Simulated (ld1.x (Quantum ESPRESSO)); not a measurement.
calcium: PAW pseudisation with PBE, scalar-relativistic reference atom.

The input file (ld1.x (Quantum ESPRESSO) 7.5):

```
&input
   title='Ca', zed=20., rel=1, dft='PBE', iswitch=3,
   config='[Ar] 3d0 4s1 4p0',
   nld=3, rlderiv=2.45, eminld=-6.0, emaxld=5.0, deld=0.02
 /
 &inputp
   pseudotype=3, lpaw=.true., tm=.true., lloc=-1, rcloc=2.25,
   nlcc=.true., rcore=0.70,
   which_augfun='PSQ', rmatch_augfun=1.40,
   file_pseudopw='Ca.UPF', file_wfcaegen='ae.wfc', file_wfcncgen='nc.wfc', file_beta='beta', file_chi='chi', file_wfcusgen='us.wfc'
 /
6
3S  1  0   2.00   0.00  1.50  1.55  0.0
4S  2  0   1.00   0.00  1.50  1.55  0.0
3P  2  1   6.00   0.00  1.70  2.15  0.0
4P  3  1   0.00   0.00  1.70  2.15  0.0
3D  3  2   0.00   0.00  1.95  2.25  0.0
3D  3  2   0.00   1.10  1.95  2.25  0.0
 &test
   configts(1)='3s2 3p6 3d0 4s1 4p0'
 /
```

Command:

```bash
ld1.x < Ca.in > Ca.out
```

Resulting log (shortened: banner, matrices, multipoles, cross overlaps and the repeated all-electron block are left out):

```
[... start of the log left out ...]
     s(4S/4S) =  1.000000  <r> =   3.6018  <r2> =   14.7147  r(max) =   3.1323
     s(4P/4P) =  1.000000  <r> =   4.4209  <r2> =   22.2158  r(max) =   3.8258

     ------------------------ End of All-electron run ------------------------

     --------------------- Generating PAW atomic setup --------------------

      Generating local potential from pseudized AE potential:
      Matching radius rcloc =   2.2500

      Local pseudo, rcloc= 2.235 Estimated cut-off energy=     4.70 Ry

      Computing core charge for nlcc:

       r > 0.71 : true rho core
       r < 0.71 : rho core = a sin(br)/r    a=   6.67  b=   3.87

      Integrated core pseudo-charge :   1.51
      Wfc-us  3S rcutus= 1.536  Estimated cut-off energy=    21.67 Ry
      Wfc-us  4S rcutus= 1.536  Estimated cut-off energy=    38.87 Ry
      Wfc-us  3P rcutus= 2.126  Estimated cut-off energy=    18.68 Ry
      Wfc-us  4P rcutus= 2.126  Estimated cut-off energy=    35.29 Ry
      Wfc-us  3D rcutus= 2.235  Estimated cut-off energy=    22.91 Ry
      Wfc-us  3D rcutus= 2.235  Estimated cut-off energy=    42.45 Ry

     Required augmentation: PSQ   radius:    1.400000

     Q pseudized with Bessel functions
     Expected ecutrho=     196.0544 due to l1=  2   l2=  2

 %%%%%%%%%%%%%%%%%%%%%%%%%%%%%%%%%%%%%%%%%%%%%%%%%%%%%%%%%%%%%%%%%%%%%%%%%%%%%%
     Error in routine new_paw_hamiltonian (1):
     negative rho
 %%%%%%%%%%%%%%%%%%%%%%%%%%%%%%%%%%%%%%%%%%%%%%%%%%%%%%%%%%%%%%%%%%%%%%%%%%%%%%

     stopping ...
```

The run stopped because the spherical valence density built from the smooth waves and the augmentation charge turned negative at some radius.

The run took about 0.17 s on one core of a shared server CPU.
